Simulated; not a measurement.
Results of a calculation; reference values are marked as such.
Charge is removed step by step from the 6d up level of Sg2+, starting from [Rn] 5f14 6d(up 3, down 0) 7s1. Code: a radial shooting solver on a logarithmic mesh with Libxc functionals. Model: scalar-relativistic Kohn-Sham, LDA (Slater exchange, Perdew-Wang correlation), spin-polarised, spherical densities, finite nucleus; open shells are filled with parallel spins first (spin-orbit coupling, left out, can overturn this in heavy ions); Fermi nuclear charge, rms radius 5.97 fm (estimated from 0.836 A^(1/3) + 0.57 fm).

| removed (e) | E - E(0) (eV) | eigenvalue (eV) | E minus straight line (eV) |
|---|---|---|---|
| 0 | 0.000 | -21.333 | 0.000 |
| 0.125 | 2.743 | -22.574 | -0.558 |
| 0.25 | 5.642 | -23.829 | -0.960 |
| 0.375 | 8.699 | -25.099 | -1.205 |
| 0.5 | 11.915 | -26.384 | -1.290 |
| 0.625 | 15.293 | -27.681 | -1.213 |
| 0.75 | 18.834 | -28.993 | -0.974 |
| 0.875 | 22.539 | -30.317 | -0.570 |
| 1 | 26.410 | -31.654 | 0.000 |

Removing the whole electron costs 26.410 eV by Delta-SCF, against 21.333 eV from minus the eigenvalue at the starting occupation. Slater's transition state (half an electron removed) gives 26.384 eV. Integrating minus the eigenvalue over the occupation (Janak's theorem) gives 26.420 eV. In this scalar-relativistic scheme the density is built from large components alone, so the theorem holds only approximately. The mean slope of the eigenvalue, de/dn, is 10.3 eV per electron.

Run times: 9 timed runs behind this took 0.34 to 0.41 s of wall time each (median 0.35 s), on one thread (processor not recorded).
